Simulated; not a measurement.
Series: metal phthalocyanines. All species are isolated molecules in the gas phase. Each species was relaxed from one start; no search for lower structures was made at this level. Multiplicities of some members were assumed. In the def2 sets, heavy atoms carry core potentials.

Method: B3LYP-D3(BJ)/def2-SVP // PBE-D3(BJ)/def2-SVP. B3LYP has the VWN-RPA correlation part, as in Gaussian.

```
species                                 coordination number  mean distance from the central atom to its bonded neighbours (Å)  HOMO (eV)
--------------------------------------  -------------------  ----------------------------------------------------------------  ---------
Cu, multiplicity 2 (Cu phthalocyanine)                    4                                                             1.977          –
Pd, multiplicity 1 (Pd phthalocyanine)                    4                                                             1.993      -5.28
Pt, multiplicity 1 (Pt phthalocyanine)                    4                                                             1.998          ?
F16-Cu phthalocyanine, multiplicity 2                     4                                                             1.979          –
```

Q: Complete the blank.

A: 
- Pt, multiplicity 1 (Pt phthalocyanine), HOMO (eV): -5.32
